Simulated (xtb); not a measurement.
xtb input (GFN-FF):

```bash
xtb mol.xyz --gfnff --opt tight --chrg 0 --uhf 0
```
mol.xyz:
```
3

Y      0.13609656    -0.11790235     0.26725341
O      1.26596856    -0.15246216    -1.16535862
F     -1.71505712     0.64643208    -0.12222377
```

End of the output:

```
         :::::::::::::::::::::::::::::::::::::::::::::::::::::
         ::                     SUMMARY                     ::
         :::::::::::::::::::::::::::::::::::::::::::::::::::::
         :: total energy              -0.576619333070 Eh    ::
         :: gradient norm              0.000065917175 Eh/a0 ::
         ::.................................................::
         :: bond energy               -0.360655451770 Eh    ::
         :: angle energy               0.000000023070 Eh    ::
         :: torsion energy             0.000000000000 Eh    ::
         :: repulsion energy           0.003820332017 Eh    ::
         :: electrostat energy        -0.219086169918 Eh    ::
         :: dispersion energy         -0.000698066468 Eh    ::
         :: HB energy                  0.000000000000 Eh    ::
         :: XB energy                  0.000000000000 Eh    ::
         :: bonded atm energy          0.000000000000 Eh    ::
         :: external energy            0.000000000000 Eh    ::
         :: add. restraining           0.000000000000 Eh    ::
         :: total charge               0.000000000000 e     ::
         :::::::::::::::::::::::::::::::::::::::::::::::::::::

           -------------------------------------------------
          |                Property Printout                |
           -------------------------------------------------

molecular dipole:
                 x           y           z       tot (Debye)
 q only:       -0.309       0.084       0.102       0.855
           -------------------------------------------------
          |                Geometry Summary                 |
           -------------------------------------------------

      molecular mass/u    :      123.9036484
   center of mass at/Å    :       -0.1291558       0.1323101      -0.3325879
  moments of inertia/u·Å² :        0.1542312E-03   0.1329246E+03   0.1329247E+03
rotational constants/cm⁻¹ :        0.1093011E+06   0.1268210E+00   0.1268209E+00

 * 2 selected distances

     #   Z          #   Z                                           value/Å
     1  39 Y        2   8 O                                       1.8943171 (min)
     1  39 Y        3   9 F                                       1.9999382 (max)

 * 2 distinct bonds (by element types)

   Z      Z             #   av. dist./Å        max./Å        min./Å
   8 O   39 Y           1     1.8943171     1.8943171     1.8943171
   9 F   39 Y           1     1.9999382     1.9999382     1.9999382

optimized geometry written to: xtbopt.xyz

           -------------------------------------------------
          | TOTAL ENERGY               -0.576619333070 Eh   |
          | GRADIENT NORM               0.000065917175 Eh/α |
           -------------------------------------------------
########################################################################
[WARNING] Runtime exception occurred
-1- gfnff_setup: Could not read topology file.
########################################################################

------------------------------------------------------------------------
------------------------------------------------------------------------
 total:
 SCF:
Note: The following floating-point exceptions are signalling: IEEE_UNDERFLOW_FLAG IEEE_DENORMAL
normal termination of xtb
 ANC optimizer:
```
